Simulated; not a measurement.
Reactions of `FC(S)=C[SiH3]`.

Calculated with an electronic-structure code (gas phase, PBE0-D4/def2-TZVP geometries, no zero-point term in ΔE). CCSD(T)/CBS is the MP2 limit (def2-TZVPP, def2-QZVPP) plus CCSD(T) − MP2 in def2-TZVPP, frozen cores. This one scheme is used for every species. Double bonds are as drawn, so ΔE can hold a change between cis and trans. DFT in def2-TZVPP. For Se outer-core shells are correlated without core-valence functions, which leaves a few kJ/mol of doubt a bond. Scalar relativity is left out up to krypton. One conformer a species, not always the lowest.

```csv
reaction,CCSD/CBS(def2) (kcal/mol),PBE-D4 (kcal/mol)
`F/C(S)=C\[SiH3]` + `BO[SiH2]S` → `BO[SiH2]S[SiH3]` + `C=C(F)S`,-12.4,-12.2
`F/C(S)=C\[SiH3]` + `OC(F)(F)F` → `FC(F)(F)O[SiH3]` + `C=C(F)S`,-18.3,-13.9
`F/C(S)=C\[SiH3]` + NH₃ → `N/C(F)=C/[SiH3]` + H₂S,-4.7,-4.4
`F/C(S)=C\[SiH3]` + CH₃NH₂ → `CN[SiH3]` + `C=C(F)S`,-8.4,-6.1
`F/C(S)=C\[SiH3]` + `O[SiH2][SeH]` → `O[SiH2][Se][SiH3]` + `C=C(F)S`,-13.7,-12.8
`F/C(S)=C\[SiH3]` + `C1N[SiH2]1` → `[SiH3]C1N[SiH2]1` + `C=C(F)S`,1.2,1.6
`F/C(S)=C\[SiH3]` + `C[SiH](F)[SiH3]` → `F[SiH]([SiH3])C[SiH3]` + `C=C(F)S`,1.4,2.2
```

Question: Give the CCSD(T)/CBS values in the same order. (Best estimate.)

Answer: the program gave: -12.5, -17.5, -3.8, -7.9, -13.6, 1.1, 1.5 kcal/mol.

Largest T1 diagnostic: 0.013, for `[SiH3]C1N[SiH2]1`.

Wall times of runs on species here (3 to 14 atoms): PBE-D4/def2-TZVPP single point (17 runs), 0.2 to 4.6 s each on 2 to 4 threads, plus one NVIDIA H100 GPU for one of the runs; PBE0-D4/def2-TZVP vibrational analysis (13 runs), 2.9 s to 2.9 min each on 2 to 4 threads. They ran on various AMD EPYC, Arm Neoverse and Intel Xeon processors (where recorded). Some hosts and some GPUs were shared with other jobs. The program was a development build.
